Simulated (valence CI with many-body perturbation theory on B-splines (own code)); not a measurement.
Cn9+: electric-dipole lines

Calculated by valence CI with perturbative core correlation (CI+MBPT): three valence electrons over a frozen Dirac-Fock core [Rn] 5f14, a basis of 9 s, 9 p, 10 d, 8 f, 5 g, 3 h, 1 i functions for each j, with the one-electron correlation potential Σ1, the two-electron term Σ2, the three-electron term Σ3, Breit, model QED; selected CI, second order for the rest, scaled by the run's own slope (own B-spline code, finite nucleus).

No measured levels were compared; by estimate terms of the open shell hold to 2 to 4 % of their energy, and close levels can change places. Core correlation moves these levels by up to 14000 cm⁻¹, and in measured spectra 5 to 20 % of such shifts remained as error; rates that hang on mixing are uncertain with them. The list stops below the first excitations out of the core. The start configuration was taken from a lighter ion of the sequence.

Lines 1 to 50 of 201 in falling wavelength, among levels below 313580 cm⁻¹, chosen from the strongest by gf and those to the six lowest levels. Wavelengths and rates use the calculated energies, so an error of 2000 cm⁻¹ moves a line at 3451 Å by 6.9 % and its rate by three times that or more. Electric multipoles are in the length gauge, E1 and E2 with the static RPA response of the core. Weak lines are less certain than strong ones. Lines between different terms over intervals too small for the method are left out, as are lines whose strength nearly cancels. The highest levels of a list are the least certain.

Levels are named by their leading jj configuration (3d3/2^4 stands for four electrons in 3d with j = 3/2), which in mixed levels can hold well under half, so a name can repeat and another be missing. Letters in brackets count levels of one name in rising energy.

```tsv
λ vac (Å)	Upper	Lower	A (s⁻¹)	S (a.u.)
3451	(6d3/2 7s^2) J=3/2	(6d3/2^2 7p1/2) J=1/2	1.62e+05	1.32e-02
2425	(6d3/2 6d5/2 7p1/2) J=3/2 [a]	(6d5/2^2 7s) J=1/2	2.07e+05	5.81e-03
2305	(6d3/2 7s^2) J=3/2	(6d3/2^2 7p1/2) J=3/2	2.44e+06	5.90e-02
1974	(6d3/2^2 7p1/2) J=5/2	(6d3/2 6d5/2 7s) J=3/2 [b]	8.78e+05	2.00e-02
1961	(6d3/2 6d5/2 7p1/2) J=3/2 [b]	(6d5/2^2 7s) J=1/2	1.64e+05	2.45e-03
1943	(6d3/2 6d5/2 7p1/2) J=5/2 [a]	(6d5/2^2 7s) J=3/2	6.71e+05	1.46e-02
1863	(6d3/2 7s^2) J=3/2	(6d3/2^2 7p1/2) J=5/2	9.07e+05	1.16e-02
1818	(6d3/2^2 7p1/2) J=3/2	(6d3/2 6d5/2 7s) J=1/2	4.02e+05	4.76e-03
1757	(6d3/2^2 7p1/2) J=5/2	(6d3/2 6d5/2 7s) J=5/2 [b]	2.29e+06	3.69e-02
1735	(6d3/2 6d5/2 7p1/2) J=7/2 [a]	(6d5/2^2 7s) J=7/2	1.85e+06	3.82e-02
1711	(6d3/2 6d5/2 7p1/2) J=3/2 [a]	(6d5/2^2 7s) J=3/2	1.42e+05	1.41e-03
1707	(6d3/2 6d5/2 7p1/2) J=5/2 [a]	(6d5/2^2 7s) J=7/2	2.63e+06	3.88e-02
1661	(6d3/2 6d5/2 7p1/2) J=7/2 [a]	(6d5/2^2 7s) J=5/2	6.68e+05	1.21e-02
1645	(6d3/2 6d5/2 7p1/2) J=1/2	(6d5/2^2 7s) J=3/2	6.65e+06	2.92e-02
1637	(6d3/2^2 7p1/2) J=5/2	(6d3/2 6d5/2 7s) J=3/2 [a]	1.93e+05	2.51e-03
1636	(6d3/2 6d5/2 7p1/2) J=5/2 [a]	(6d5/2^2 7s) J=5/2	1.01e+05	1.31e-03
1571	(6d3/2 6d5/2 7p1/2) J=5/2 [b]	(6d5/2^2 7s) J=3/2	2.50e+06	2.87e-02
1512	(6d3/2^2 7p1/2) J=5/2	(6d3/2 6d5/2 7s) J=5/2 [a]	4.77e+06	4.88e-02
1489	(6d3/2^2 7p1/2) J=3/2	(6d3/2 6d5/2 7s) J=5/2 [b]	4.91e+06	3.20e-02
1471	(6d3/2 6d5/2 7p1/2) J=7/2 [a]	(6d5/2^2 7s) J=9/2	2.21e+05	2.77e-03
1468	(6d3/2 6d5/2 7p1/2) J=3/2 [a]	(6d5/2^2 7s) J=5/2	2.63e+06	1.64e-02
1466	(6d3/2 6d5/2 7p1/2) J=3/2 [b]	(6d5/2^2 7s) J=3/2	2.25e+06	1.40e-02
1440	(6d3/2^2 7p1/2) J=1/2	(6d3/2 6d5/2 7s) J=1/2	1.85e+07	5.44e-02
1431	(6d3/2 6d5/2 7p1/2) J=9/2	(6d5/2^2 7s) J=7/2	2.33e+06	3.37e-02
1364	(6d3/2 6d5/2 7p1/2) J=5/2 [b]	(6d5/2^2 7s) J=5/2	1.22e+06	9.20e-03
1342	(6d3/2 6d5/2 7p1/2) J=7/2 [b]	(6d5/2^2 7s) J=7/2	1.69e+06	1.61e-02
1327	(6d3/2^2 7p1/2) J=1/2	(6d3/2 6d5/2 7s) J=3/2 [b]	6.91e+05	1.60e-03
1309	(6d3/2^2 7p1/2) J=3/2	(6d3/2 6d5/2 7s) J=5/2 [a]	8.96e+06	3.97e-02
1297	(6d3/2 6d5/2 7p1/2) J=7/2 [b]	(6d5/2^2 7s) J=5/2	2.39e+05	2.06e-03
1284	(6d3/2 6d5/2 7p1/2) J=3/2 [b]	(6d5/2^2 7s) J=5/2	1.31e+06	5.45e-03
1246	(6d3/2 6d5/2 7p1/2) J=9/2	(6d5/2^2 7s) J=9/2	8.00e+06	7.64e-02
1178	(6d3/2 6d5/2 7p1/2) J=7/2 [b]	(6d5/2^2 7s) J=9/2	2.62e+06	1.69e-02
1078	(6d3/2 6d5/2 7p1/2) J=7/2 [a]	(6d3/2 6d5/2 7s) J=7/2 [b]	9.16e+05	4.52e-03
1067	(6d3/2 6d5/2 7p1/2) J=5/2 [a]	(6d3/2 6d5/2 7s) J=7/2 [b]	3.38e+07	1.22e-01
1063	(6d3/2 6d5/2 7p1/2) J=5/2 [a]	(6d3/2 6d5/2 7s) J=3/2 [b]	7.54e+07	2.68e-01
1051	(6d3/2 6d5/2 7p1/2) J=3/2 [a]	(6d3/2 6d5/2 7s) J=1/2	1.03e+08	2.36e-01
1041	(6d3/2^2 7p1/2) J=3/2	(6d3/2^2 7s) J=1/2	3.65e+06	8.13e-03
1026	(6d3/2 6d5/2 7p1/2) J=1/2	(6d3/2 6d5/2 7s) J=1/2	1.62e+08	1.72e-01
1006	(6d3/2 6d5/2 7p1/2) J=7/2 [a]	(6d3/2 6d5/2 7s) J=5/2 [b]	2.01e+08	8.07e-01
996.8	(6d3/2 6d5/2 7p1/2) J=5/2 [a]	(6d3/2 6d5/2 7s) J=5/2 [b]	4.11e+06	1.21e-02
996.4	(6d3/2 6d5/2 7p1/2) J=7/2 [a]	(6d3/2 6d5/2 7s) J=9/2	3.57e+07	1.40e-01
989.3	(6d3/2 6d5/2 7p1/2) J=3/2 [a]	(6d3/2 6d5/2 7s) J=3/2 [b]	4.00e+07	7.64e-02
970.3	(6d3/2^2 7p1/2) J=5/2	(6d3/2^2 7s) J=5/2	6.29e+08	1.70e+00
967.0	(6d3/2 6d5/2 7p1/2) J=1/2	(6d3/2 6d5/2 7s) J=3/2 [b]	4.29e+08	3.83e-01
956.9	(6d3/2 6d5/2 7p1/2) J=5/2 [a]	(6d3/2 6d5/2 7s) J=3/2 [a]	2.83e+07	7.35e-02
953.1	(6d3/2 6d5/2 7p1/2) J=3/2 [b]	(6d3/2 6d5/2 7s) J=1/2	4.22e+08	7.21e-01
951.8	(6d3/2 6d5/2 7p1/2) J=9/2	(6d3/2 6d5/2 7s) J=7/2 [b]	7.68e+08	3.27e+00
944.0	(6d3/2 6d5/2 7p1/2) J=5/2 [b]	(6d3/2 6d5/2 7s) J=7/2 [b]	1.01e+06	2.51e-03
941.0	(6d3/2 6d5/2 7p1/2) J=5/2 [b]	(6d3/2 6d5/2 7s) J=3/2 [b]	4.18e+08	1.03e+00
933.4	(6d3/2^2 7p1/2) J=5/2	(6d5/2^3) J=5/2	7.68e+06	1.85e-02
```

The run behind this needed 2.6 min (wall time) on one thread of Intel Xeon at 2.3 GHz. The host was shared with other jobs, which can slow a run.
